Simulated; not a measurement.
The gradient vanishes at this geometry of [BH2]+ (point group D∞h).

```xyz
3

B      0.0000     0.0000     0.0000
H     -1.1164    -0.1473    -0.3068
H      1.1165     0.1473     0.3068
```
Charge +1, spin multiplicity 1.

Task: A frequency calculation with Hartree-Fock/def2-TZVP, restricted follows. What does it show?

Result: Minimum. Vibrational wavenumbers (cm⁻¹): 1044, 1044, 2782, 3070.
